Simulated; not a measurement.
The gradient vanishes at this geometry of H6Si4.

```xyz
10

Si    -1.1285     0.9688     0.3427
Si     1.0402     0.6283     0.9236
Si     2.3560    -0.9188     0.1814
Si    -2.2946    -0.1909    -1.0613
H     -1.8020     2.1189     1.0151
H      1.5969     1.5870     1.9233
H      3.7658    -1.0366     0.6431
H      1.9196    -1.9322    -0.8166
H     -1.7375    -1.3599    -1.7936
H     -3.7160     0.1356    -1.3575
```
Charge 0, spin multiplicity 1.

A frequency calculation with PBE/def2-TZVP, restricted follows. What does it show?

Saddle of order 3, 174i, 135i, 45i cm⁻¹. Vibrational wavenumbers (cm⁻¹): 174i, 135i, 45i, 62, 148, 276, 304, 371, 434, 468, 500, 500, 558, 588, 664, 683, 875, 878, 2173, 2179, 2190, 2191, 2221, 2222. The lowest imaginary mode moves mainly H8, H9, H6, H5. Stepping along it and relaxing lowers the energy by 8.32 kJ/mol: the bonds are kept (that point against this one: sorted bond angles differing by up to 8°; Si–Si–Si–Si torsions 67° against 0°), and the point group is then C2 (minimum). Another start of this set ends 154.8 kJ/mol lower than the final point ([SiH]1=[SiH][SiH2][SiH2]1; C2v).
